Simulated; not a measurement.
The numbers below are computed, except where a source is named.
The uranium ion U23+, 69 electrons, occupied as [Kr] 4d10 4f14 5p6 5d1 5f2 (not the ground configuration). Code: a radial shooting solver on a logarithmic mesh with Libxc functionals. Model: Dirac Kohn-Sham, PBE, spin-unpolarised, spherical densities, finite nucleus; open shells are shared between the two j in proportion to 2j + 1; Fermi nuclear charge, rms radius 5.8571 fm.

Normalised radial functions P(r) = r R(r) (large component), r in bohr:

```
   r/bohr * 5p1/2, o 6p1/2 (the largest magnitude, 1.51, reaches the edge; | marks zero, & curves that meet)
   0.0022                             |&
 0.002521                             |&
 0.002888                             |&
 0.003336                             |o*
 0.003821                             |o*
 0.004378                             |o*
 0.005056                             | &
 0.005793                             | o*
  0.00669                             | o*
 0.007665                             | o *
 0.008781                             |  o*
  0.01014                             |  o *
  0.01162                             |   o *
  0.01331                             |   o *
  0.01537                             |   o  *
  0.01761                             |    o *
  0.02018                             |    o  *
   0.0233                             |    o  *
   0.0267                             |    o  *
  0.03083                             |    o  *
  0.03533                             |   o *
  0.04047                             |  o *
  0.04674                             |o*
  0.05355                             &
  0.06135                         * o |
  0.07085                      *  o   |
  0.08118                   *   o     |
  0.09375                  *   o      |
   0.1074                  *   o      |
   0.1231                    *   o    |
   0.1421                         * o |
   0.1628                             | &
   0.1865                             |     o *
   0.2154                             |        o    *
   0.2468                             |         o     *
   0.2828                             |       o      *
   0.3266                             |  o    *
   0.3741                          o *|
   0.4321                  *o         |
    0.495         *      o            |
   0.5672   *            o            |
    0.655  *                  o       |
   0.7504     *                       |o
   0.8597           *                 |         o
   0.9929                 *           |                 o
    1.138                      *      |                    o
    1.303                          *  |                   o
    1.505                            *|              o
    1.724                             *        o
    1.991                             *   o
    2.282                             * o
    2.614                             &
    3.019                             &
    3.459                             &
```

5p1/2: eigenvalue -746.89 eV, 3 radial nodes at r = 0.0525, 0.156, 0.371 bohr, <r> = 0.650 bohr, 90 % of the charge inside 0.915 bohr. 6p1/2 (empty): eigenvalue -415.43 eV, 4 radial nodes at r = 0.0522, 0.154, 0.351, 0.743 bohr, <r> = 1.14 bohr, 90 % of the charge inside 1.57 bohr.

Cost: the calculation behind this took 0.16 s of wall time on one thread of Arm Neoverse V2. The host was shared with other jobs, which can slow a run.
